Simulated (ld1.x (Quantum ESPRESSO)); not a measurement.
copper: excitation energies, all-electron against PAW

- Element: Cu
- Generator: ld1.x (Quantum ESPRESSO) 7.5
- Type: PAW
- Functional: LDA (PZ)
- Relativity: scalar-relativistic
- Frozen core: [Ar]
- Valence charge: 11
- Reference configuration: 3d9.5 4s0 4p0 (charge +1.5)
- Partial waves: 4s (bound, empty): rcut 1.35, rcutus 1.55 bohr; 4s channel at 1.3 Ry: rcut 1.35, rcutus 1.55 bohr; 4p (bound, empty): rcut 2.20, rcutus 2.80 bohr; 4p channel at 4.25 Ry: rcut 2.20, rcutus 2.80 bohr; 3d (bound): rcut 1.00, rcutus 1.15 bohr; 3d channel at -0.65 Ry: rcut 1.00, rcutus 1.15 bohr
- Local potential: all-electron potential smoothed inside 1.15 bohr (lloc = -2)
- Core correction: Bessel-smoothed model core inside 0.50 bohr
- Augmentation charge: PSQ, radius 0.85 bohr

Energies are relative to the spin-unpolarised reference configuration 3d9.5 4s0 4p0; without spin polarisation the order of configurations can differ from experiment. Spin-polarised rows fill each open shell by Hund’s rule, majority spin first. Not all tests gave a result: 5 of 9 tests not solved or not reliable. Left out of the table: 3d10 4s1 4p0 (solver errors, printed error -3.6 eV); 3d10 4s0.5 4p0 (solver errors, printed error -946 meV); 3d9 4s1 4p0 (solver errors, printed error -4.3 eV); 3d9 4s2 4p0 (solver errors, printed error -16.0 eV); 3d10 4s1 4p0 (spin-polarised) (solver errors, printed error -1323 eV).

Its overlap operator is not positive definite in a basis up to 400 Ry (lowest eigenvalue s -0.03), so the file is unfit for use: the generalised eigenproblem breaks down once the basis is large enough, and its test numbers describe a broken file.

```
         valence configuration  charge  ΔE all-electron (eV)  error AE − PS (meV)
                  3d10 4s0 4p0      +1                -8.844                  -12
                   3d9 4s0 4p0      +2                12.843                  -26
                  3d10 4s0 4p1       0               -13.022                 -3.4
3d9.5 4s0 4p0 (spin-polarised)    +1.5                -0.058                 -0.2
```

Levels in the configuration 3d9.5 4s0 4p0 (spin-polarised):

| level | all-electron (eV) | pseudo (eV) |
| --- | --- | --- |
| 3d up | -21.760 | -21.759 |
| 3d down | -21.300 | -21.301 |

The ghost test of this file was not conclusive.

The calculation behind this took 2.9 s on one thread (processor not recorded).
